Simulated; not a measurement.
**Which is lower?**

The two ends of one reaction step of C2H10OSi, singlet (PBE0-D4/def2-TZVP).

A:

| atom | x (Å) | y (Å) | z (Å) |
| --- | --- | --- | --- |
| Si1 | -1.6625 | -0.1667 | 0.3341 |
| C2 | -0.7350 | -1.4014 | 1.3808 |
| H3 | -1.5682 | -0.5087 | -1.1156 |
| H4 | -3.1111 | -0.1472 | 0.6808 |
| H5 | -1.1352 | 1.2132 | 0.5129 |
| H6 | 0.6604 | -0.1337 | -1.6284 |
| O7 | 1.3709 | -0.0555 | -0.9871 |
| C8 | 1.8446 | 1.2730 | -0.9992 |
| H9 | -1.1368 | -2.4078 | 1.2445 |
| H10 | -0.8120 | -1.1458 | 2.4400 |
| H11 | 0.3182 | -1.4021 | 1.0949 |
| H12 | 1.0646 | 1.9929 | -0.7243 |
| H13 | 2.6427 | 1.3350 | -0.2590 |
| H14 | 2.2594 | 1.5548 | -1.9742 |

B:

```
14
angstrom
Si -0.9677 1.5515 0.4369
C 0.1232 -2.2656 0.8581
H -1.4521 2.7963 -0.2239
H -1.8820 0.4409 0.0497
H -0.9542 1.7212 1.9076
H 0.7161 -1.3516 0.8716
O 0.5793 1.2208 -0.0076
C 0.9353 0.9553 -1.3441
H -0.2879 -2.4191 -0.1398
H -0.6941 -2.1790 1.5740
H 0.7506 -3.1154 1.1259
H 0.4236 0.0639 -1.7256
H 0.6983 1.8018 -1.9994
H 2.0115 0.7792 -1.3834
```

Basis: def2-TZVPP; cores frozen in the correlated methods. B3LYP uses VWN-RPA correlation.

(1) Which structure is lower at CCSD(T), and by how much? (An estimate is asked for; the value comes from the calculation.)

No T1 diagnostic of these runs exceeds 0.010.

Results:

(1) Computed: B, by 0.902 eV (electronic energy, against the other). By their contacts, A is a complex of CH₆Si ([CH3][SiH3]) + CH₄O ([CH3][OH]) and B is a complex of CH₆OSi ([CH3][O][SiH3]) + CH₄.

All methods give the same order:

```csv
method,E(B) − E(A) (eV)
SPW92,-0.738
PBE-D4,-0.779
BLYP-D4,-0.914
r2SCAN-D4,-0.889
B97M-V,-0.900
PBE0-D4,-0.810
B3LYP-D4,-0.930
r2SCAN0-D4,-0.890
BHLYP-D4,-0.978
CAM-B3LYP-D4,-0.947
wB97X-V,-0.887
wB97M-V,-0.874
B2PLYP,-0.945
PBE-QIDH,-0.872
RPA on PBE,-0.916
HF,-1.075
MP2,-0.934
CCSD,-0.920
CCSD(T),-0.902
```

Labels in which every atom is bracketed show which atoms are joined, not bond orders.

For scale, one of the runs: CCSD(T)/def2-TZVPP, 275 basis functions, launched by `dft run in.yaml --threads 8 --pin off --events-out ev --progress --plain --max-ram 19148MiB`. Hardware: 8 CPU threads of an Arm Neoverse V2, shared host. Wall time 100 s; peak host memory 7.5 GiB.
